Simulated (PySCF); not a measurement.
C2H5BO4, singlet, at a GFN2-xTB geometry.

PySCF was given this input:
```python
from pyscf import gto, scf, mcscf
import numpy

mol = gto.M(
    atom='''
B     0.39686320    0.51855161    1.05611498
O    -0.02624839   -0.58910119    0.29015126
C    -0.37668784   -0.51255749   -0.99249825
C    -0.78419404   -1.84921561   -1.54366143
O    -0.36819918    0.51174447   -1.63346193
H    -1.03953569   -1.75370971   -2.59440270
H    -1.63742919   -2.22102364   -0.98135603
H     0.03326622   -2.55423632   -1.41476100
O     0.70372911    0.22308669    2.33062166
H     0.99056796    0.97590996    2.84806482
O     0.49014631    1.76598980    0.56809137
H     0.23868317    1.83718196   -0.36438058
''',
    basis='sto-3g',
    verbose=4,
)

mf = scf.RHF(mol)
mf.kernel()
mc = mcscf.CASSCF(mf, 4, 4)
mc.fix_spin_(ss=0.0)
mc = mc.state_average_([0.5, 0.5])
mc.kernel()
```

Estimate the SCF-reference HOMO energy that SA2-CASSCF(4,4)/STO-3G (PySCF) returns for this input.

-9.46 eV

What is the computed SCF-reference HOMO-LUMO gap (SA2-CASSCF(4,4)/STO-3G)?

17.36 eV

What is the computed nuclear repulsion energy (SA2-CASSCF(4,4)/STO-3G)?

300.2096 Eh

Estimate the number of basis functions that SA2-CASSCF(4,4)/STO-3G returns for this input.

40

What is the computed total energy of the lowest state (SA2-CASSCF(4,4)/STO-3G)?

-397.673175 Ha

Give the SCF-reference dipole moment at the level SA2-CASSCF(4,4)/STO-3G.

0.32 D
